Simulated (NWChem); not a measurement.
System: CH₇GaO; SMILES of its parts CO.[GaH3]

Here is an NWChem input.

```
start job
memory heap 200 mb stack 900 mb global 1100 mb
geometry units angstroms noautoz
  Ga    -0.005861    -0.881534     0.059920
  H     -1.117132    -1.050563    -1.053263
  H      1.447416    -1.473848    -0.166709
  H     -0.476641    -0.621488     1.558131
  C     -0.400910     2.200501    -0.062908
  O      0.560064     1.174003    -0.380152
  H     -0.652396     2.189936     1.002543
  H     -1.290337     1.971080    -0.649987
  H     -0.008908     3.179042    -0.356742
  H      1.384357     1.338566     0.106464
end
basis spherical
  * library def2-svp
end
dft
  xc optx lyp
  iterations 150
  mulliken
end
task dft energy
```

NWChem printed, in part:

```
             Northwest Computational Chemistry Package (NWChem) 7.3.0
             --------------------------------------------------------

 C1  symmetry detected

                             Geometry "geometry" -> ""
                             -------------------------

 Output coordinates in angstroms (scale by  1.889725989 to convert to a.u.)

  No.       Tag          Charge          X              Y              Z
 ---- ---------------- ---------- -------------- -------------- --------------
    1 Ga                  31.0000    -0.04185115    -0.90008275    -0.00470571
    2 H                    1.0000    -0.76599626    -0.96198654    -1.40985774
    3 H                    1.0000     1.41886219    -1.49252721     0.16715678
    4 H                    1.0000    -0.94328751    -0.75639770     1.29938824
    5 C                    6.0000    -0.41558022     2.18700432     0.01290693
    6 O                    8.0000     0.60748812     1.17624562    -0.08461715
    7 H                    1.0000    -0.97502918     2.09317683     0.94925939
    8 H                    1.0000    -1.08530915     2.01886955    -0.83063915
    9 H                    1.0000     0.03577996     3.18057828    -0.06852555
   10 H                    1.0000     1.24594188     1.28886112     0.63859071

 Effective nuclear repulsion energy (a.u.)     192.7593870582

                                 NWChem DFT Module
                                 -----------------

 Summary of "ao basis" -> "ao basis" (spherical)
 ------------------------------------------------------------------------------
       Tag                 Description            Shells   Functions and Types
 ---------------- ------------------------------  ------  ---------------------
 Ga                         def2-svp                12       32   5s4p3d
 H                          def2-svp                 3        5   2s1p
 C                          def2-svp                 6       14   3s2p1d
 O                          def2-svp                 6       14   3s2p1d

            General Information
            -------------------
          SCF calculation type: DFT
          Wavefunction type:  closed shell.
          No. of atoms     :    10
          No. of electrons :    52
           Alpha electrons :    26
            Beta electrons :    26
          Charge           :     0
          Spin multiplicity:     1
          Use of symmetry is: off; symmetry adaption is: off
          Maximum number of iterations: 150
          AO basis - number of functions:    95
                     number of shells:    45
          Convergence on energy requested:  1.00D-06
          Convergence on density requested:  1.00D-05
          Convergence on gradient requested:  5.00D-04

              XC Information
              --------------
                        Slater Exchange Functional  1.052 local
                      OPTX     Exchange Functional  1.432 non-local
              Lee-Yang-Parr Correlation Functional  1.000

             Grid Information
             ----------------
          Grid used for XC integration:  medium
          Radial quadrature: Mura-Knowles
          Angular quadrature: Lebedev.
          Tag              B.-S. Rad. Rad. Pts. Rad. Cut. Ang. Pts.
          ---              ---------- --------- --------- ---------
          Ga                  1.30      112          11.0       590
          H                   0.35       45          12.0       434
          C                   0.70       49          11.0       434
          O                   0.60       49           8.0       434
          Grid pruning is: on
          Number of quadrature shells:   525
          Spatial weights used:  Erf1

      Superposition of Atomic Density Guess
      -------------------------------------

 Sum of atomic energies:       -2038.78677851

      Non-variational initial energy
      ------------------------------

 Total energy =   -2039.947980
 1-e energy   =   -3224.897812
 2-e energy   =     992.190445
 HOMO         =      -0.343824
 LUMO         =       0.023452

     ---------------------------------------------
      Total Density - Mulliken Population Analysis
     ---------------------------------------------

    Atom       Charge   Shell Charges
 -----------   ------   -------------------------------------------------------
    1 Ga  31    30.52   2.00  2.00  2.00  0.98  0.23  6.00  5.98  0.76  0.53  8.09  1.83  0.12
    2 H    1     1.21   0.71  0.50  0.01
    3 H    1     1.21   0.71  0.50  0.01
    4 H    1     1.22   0.71  0.50  0.01
    5 C    6     5.86   1.99  0.92  0.22  1.83  0.86  0.04
    6 O    8     8.57   1.99  1.08  0.65  2.95  1.89  0.01
    7 H    1     0.92   0.69  0.21  0.02
    8 H    1     0.92   0.69  0.20  0.02
    9 H    1     0.92   0.69  0.21  0.02
   10 H    1     0.64   0.52  0.06  0.05

   convergence    iter        energy       DeltaE   RMS-Dens  Diis-err
 ---------------- ----- ----------------- --------- --------- ---------
 d= 0,ls=0.0,diis     1  -2042.4768470067 -2.24D+03  8.44D-03  3.46D-01
 d= 0,ls=0.0,diis     2  -2042.4888435450 -1.20D-02  4.18D-03  3.28D-01
 d= 0,ls=0.0,diis     3  -2042.5160669195 -2.72D-02  1.68D-03  7.10D-02
 d= 0,ls=0.0,diis     4  -2042.5223421741 -6.28D-03  5.69D-04  4.95D-03
 d= 0,ls=0.0,diis     5  -2042.5228641061 -5.22D-04  1.32D-04  3.28D-04
  Resetting Diis
 d= 0,ls=0.0,diis     6  -2042.5229042544 -4.01D-05  1.97D-05  3.77D-06
 d= 0,ls=0.0,diis     7  -2042.5229047534 -4.99D-07  8.16D-06  3.47D-07

         Total DFT energy =    -2042.522904753377
      One electron energy =    -3227.648435956531
           Coulomb energy =     1084.548781369336
    Exchange-Corr. energy =      -92.182637224411
 Nuclear repulsion energy =      192.759387058229

 Numeric. integr. density =       52.000032796091

                       DFT Final Molecular Orbital Analysis
                       ------------------------------------

 Vector   24  Occ=2.000000D+00  E=-2.855541D-01
              MO Center=  2.7D-01,  1.1D+00, -4.9D-02, r^2= 2.5D+00
   Bfn.  Coefficient  Atom+Function         Bfn.  Coefficient  Atom+Function
  ----- ------------  ---------------      ----- ------------  ---------------
    67      0.341489   6 O  pz               66     -0.301084   6 O  py
    65     -0.291832   6 O  px               70      0.252550   6 O  pz
    69     -0.224821   6 O  py               68     -0.218640   6 O  px
    76     -0.209504   7 H  s                86      0.185113   9 H  s
     4     -0.136674   1 Ga s                53     -0.130769   5 C  pz

 Vector   25  Occ=2.000000D+00  E=-2.306011D-01
              MO Center=  3.3D-01, -1.1D+00, -3.3D-01, r^2= 2.7D+00
   Bfn.  Coefficient  Atom+Function         Bfn.  Coefficient  Atom+Function
  ----- ------------  ---------------      ----- ------------  ---------------
    38      0.347134   3 H  s                33     -0.298114   2 H  s
    12      0.247887   1 Ga px               39      0.218321   3 H  s
    34     -0.185277   2 H  s                15      0.151342   1 Ga px
     9     -0.147739   1 Ga px               14      0.136792   1 Ga pz
    17      0.084598   1 Ga pz               20      0.082478   1 Ga d  0

 Vector   26  Occ=2.000000D+00  E=-2.264368D-01
              MO Center= -4.7D-01, -8.3D-01,  3.9D-01, r^2= 2.8D+00
   Bfn.  Coefficient  Atom+Function         Bfn.  Coefficient  Atom+Function
  ----- ------------  ---------------      ----- ------------  ---------------
    43      0.374090   4 H  s                44      0.250886   4 H  s
    14      0.249406   1 Ga pz               33     -0.221747   2 H  s
    34     -0.153659   2 H  s                11     -0.148518   1 Ga pz
    38     -0.142979   3 H  s                17      0.134434   1 Ga pz
    12     -0.125435   1 Ga px               21     -0.103355   1 Ga d  1

 Vector   27  Occ=0.000000D+00  E=-2.642601D-02
              MO Center=  4.7D-01,  3.3D-01,  3.5D-01, r^2= 5.5D+00
   Bfn.  Coefficient  Atom+Function         Bfn.  Coefficient  Atom+Function
  ----- ------------  ---------------      ----- ------------  ---------------
    64      0.683752   6 O  s                92     -0.661833  10 H  s
    50      0.572554   5 C  s                16     -0.510238   1 Ga py
    87     -0.276874   9 H  s                77     -0.252951   7 H  s
    13     -0.230740   1 Ga py               63      0.205970   6 O  s
    54     -0.199110   5 C  px               82     -0.187294   8 H  s

 Vector   28  Occ=0.000000D+00  E= 2.584802D-02
              MO Center=  3.1D-01,  2.1D-01,  3.0D-01, r^2= 8.1D+00
   Bfn.  Coefficient  Atom+Function         Bfn.  Coefficient  Atom+Function
  ----- ------------  ---------------      ----- ------------  ---------------
    50      1.055912   5 C  s                92     -0.905091  10 H  s
    87     -0.853229   9 H  s                16      0.710469   1 Ga py
     5     -0.421220   1 Ga s                77     -0.402686   7 H  s
    55      0.282492   5 C  py               44      0.260389   4 H  s
    68      0.241466   6 O  px                4      0.229729   1 Ga s

 Vector   29  Occ=0.000000D+00  E= 3.896432D-02
              MO Center= -4.6D-01,  1.9D+00,  7.3D-02, r^2= 6.3D+00
   Bfn.  Coefficient  Atom+Function         Bfn.  Coefficient  Atom+Function
  ----- ------------  ---------------      ----- ------------  ---------------
    50      2.242442   5 C  s                87     -1.058727   9 H  s
    82     -0.974845   8 H  s                77     -0.920428   7 H  s
    64     -0.575620   6 O  s                39     -0.488514   3 H  s
    92      0.432327  10 H  s                 4      0.283607   1 Ga s
    49      0.281587   5 C  s                15      0.279358   1 Ga px

     ---------------------------------------------
      Total Density - Mulliken Population Analysis
     ---------------------------------------------

[...]
```

Level: OLYP/def2-SVP. Structure relaxed at the B3LYP/6-31G* (spherical d) level.
